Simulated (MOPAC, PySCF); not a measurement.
C4H7NSi, SMILES `C/C([SiH3])=C/C#N`, neutral singlet in the gas phase. 

Cartesian coordinates (Å):
SMILES: C/C([SiH3])=C/C#N
```xyz
13

C     -1.7252     0.0813    -0.0028
C     -0.2242     0.1530    -0.0045
Si     0.6939    -1.4912     0.0814
C      0.3858     1.3466    -0.0647
C      1.7963     1.5443    -0.0727
N      2.9311     1.7491    -0.0813
H     -2.0870    -0.4234     0.8973
H     -2.1820     1.0710    -0.0500
H     -2.0846    -0.5058    -0.8526
H      0.2745    -2.1789     1.3251
H      2.1548    -1.2994     0.0614
H      0.2591    -2.3128    -1.0725
H     -0.1973     2.2629    -0.1113
```
Charge 0, spin multiplicity 1.

All levels are single points at this geometry (B3LYP-D3(BJ)/def2-TZVP); Pople sets use spherical d functions. Orbital energies aren't observables, and empty levels follow the basis.

PM6 in MOPAC gives dipole (D) = 4.19.

Task: Estimate the dipole (D) from each of these levels: M06-2X/def2-TZVP in PySCF; B3LYP/6-31G* in PySCF; B3LYP/LANL2DZ in PySCF; BP86/6-31G* in PySCF; M06-2X/6-31G* in PySCF; SVWN5/6-31G* in PySCF; AM1 in MOPAC; PM7 in MOPAC.

Result: 
```
level                      dipole (D)
-------------------------  ----------
M06-2X/def2-TZVP in PySCF        4.42
B3LYP/6-31G* in PySCF            4.25
B3LYP/LANL2DZ in PySCF           4.54
BP86/6-31G* in PySCF             4.23
M06-2X/6-31G* in PySCF           4.20
SVWN5/6-31G* in PySCF            4.33
AM1 in MOPAC                     3.07
PM7 in MOPAC                     4.52
```
